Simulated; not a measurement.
PBE against PBE0 for F3OSi, multiplicity 2. Each level is taken at its own relaxed geometries (where no basis is named, def2-TZVP; DFT functionals carry a dispersion term only where D3 is named).

The structure compared is the lowest at PBE0 among those that both levels reach and that pass the checks made (modes over 15 cm⁻¹, clear bonding, no singlet with degenerate open orbitals and, where defined, T1 under 0.022 for singlets or 0.03 for open shells and <S²> within 0.1 of the pure value). Its geometry at PBE0:

```xyz
5

O     -0.3753     1.5391    -0.4013
Si     0.0078    -0.0114     0.0133
F      1.5466    -0.1828     0.2413
F     -0.7112    -0.4485     1.3329
F     -0.4678    -0.8964    -1.1860
```
Charge 0, spin multiplicity 2.

```tsv
quantity	PBE	PBE0	PBE − PBE0
mean F–Si bond (Å)	1.585	1.565	+0.021
mean O–Si bond (Å)	1.659	1.650	+0.009
highest mode (cm⁻¹)	976	1031	-55
harmonic zero-point energy (kcal/mol)	7.10	7.50	-0.40
```

The ab initio and DFT runs are unrestricted. Only some starts were tried; other isomers or loose complexes may lie lower. Modes are matched by rank, not by symmetry. 

PBE0 is itself an approximate functional, so these are differences between two approximations. Differences are taken before rounding.
Like structures have the same bonds, angles within 12° and torsions within 30°; open shells and d-metal species must also agree within 0.045 Å and 12 % in the top mode, and such a diatomic may not be both longer by over 0.015 Å and stiffer by over 3 % at one level, to screen out the grossest mismatches of electronic state.
Bonds are judged by distance (1.2 times the sum of covalent radii, 1.32 for bridging hydrogen, 1.5 where pieces are held stiffly; atoms across a flat four-ring of two O, N, S or halogen bridges, and doubly bridged s-block atoms, are not joined).
